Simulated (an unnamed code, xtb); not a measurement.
# Isomers of C3H12GeSi in order of energy

8 gas-phase structures of C3H12GeSi, from a drawn sample of its isomers (lower ones may exist). Each was relaxed with GFN2-xTB; where two conformers were screened, the lower at r2SCAN-D4/def2-SVP is listed:

A. `C[CH2][GeH2][CH2][SiH3]`, a singlet
B. `CC[CH2][GeH2][SiH3]`, a singlet
C. `[CH3][Ge]([CH3])([CH3])[SiH3]`, a singlet
D. `C[CH2][Ge@H]([CH3])[SiH3]`, a singlet
E. `CC[C@@H]([SiH3])[GeH3]`, a singlet
F. `[SiH3]CC[CH2][GeH3]`, a singlet
G. `CC[SiH2][GeH2][CH3]`, a singlet
H. `C[CH](C)[GeH2][SiH3]`, a singlet

Make a reasoned guess at their ranking by r2SCAN-D4/def2-SVP single-point energy.

Calculated order at r2SCAN-D4/def2-SVP: C (0.0), G (24.2), D (33.2), A (48.4), B (55.7), H (57.7), E (79.9), F (86.5) kJ/mol. Less than 1 kcal/mol parts B and H, so the order within that pair means little.

Energies above the lowest of each column, in kJ/mol; the last columns are at PBE0-D3(BJ)/def2-SVP geometries and were run for some of them only (a dash: not run or not comparable):

```
structure  GFN2-xTB  HF/STO-3G  r2SCAN-D4/def2-SVP  PBE0-D3(BJ)/def2-SVP  CCSD(T)/def2-SVP + ΔMP2/def2-TZVPP
        C      25.9        0.0                 0.0                   0.0                                 0.0
        G      19.8       28.2                24.2                  21.1                                37.0
        D      18.9       39.5                33.2                  31.0                                41.4
        A      48.6       69.6                48.4                  49.2                                52.8
        B       0.0       64.4                55.7                  51.3                                   –
        H       3.1       75.5                57.7                     –                                   –
        E      35.3      106.2                79.9                     –                                   –
        F      34.2       96.4                86.5                     –                                   –
```

CCSD(T)/def2-SVP + ΔMP2/def2-TZVPP puts C lowest of those it was run on; GFN2-xTB picks B. Some further structures that were screened fall inside this span and aren't listed. Flexible structures stand in one conformer each, not always the lowest. Frequencies (GFN2-xTB) were run for A, C, D, G alone. The ΔMP2 step shifts differences by up to 17.2 kJ/mol, which makes them less sure. ΔMP2 is the change of the MP2 energy from the smaller to the larger basis.

Over these structures GFN2-xTB departs from r2SCAN-D4/def2-SVP by 26.8 kJ/mol on average once a common shift is removed. The r2SCAN-D4/def2-SVP energy: about 2.2 s on a shared host (unnamed code).

Hardware used for the timed runs behind this: 4 threads of Arm Neoverse V1. The machines were shared, and the unnamed code was a development build.
